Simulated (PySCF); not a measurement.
## Related systems: ionic-liquid cation

All values: TDDFT PBE0/6-31G*, gas phase, PySCF SCF with an in-house response code, fitting set def2-universal-JFIT up to Ne and JKFIT beyond, grid level 1 (kernel 0), vertical, one conformer each, geometries GFN2-xTB; core orbitals frozen in the response, virtual orbitals above 1.5 Eh left out. The lowest 6 singlets were sought, and the brightest is taken among them. The runs took 2 to 5 CPU minutes each on shared server CPUs.

Some members have dark charge-transfer states, which this functional places too low. Without diffuse functions Rydberg states are missing, so unbound LUMOs, wide gaps and states within about 2 eV of the ionisation energy come out too high, and electron affinities are rough. The basis has no diffuse functions, so the polarisability comes out too low.

```
                    system      formula  HOMO-LUMO gap / eV  S1 / eV  polarisability / bohr³  brightest singlet sought / eV  f(S1)
CCCC[P+](CCCC)(CCCC)CC(C)C   [C16H36P]+                9.65     8.59                     188                           8.92  0.016
  C=CC[P+](CCCC)(CCCC)CCCC   [C15H32P]+                7.75     7.37                     176                           7.37  0.373
 CCCCC[P+](CCCC)(CCCC)CCCC   [C17H38P]+                9.61     8.54                     198                           8.92  0.008
  CCCC[P+](CCCC)(CCCC)CCOC  [C15H34OP]+                8.91     7.67                     180                           8.59  0.012
CCCCCC[P+](CCCC)(CCCC)CCCC   [C18H40P]+                8.97     8.25                     209                           8.65  0.001
```

Hardware used for the timed run behind this: one thread of Arm Neoverse V1. The host was shared with other jobs.
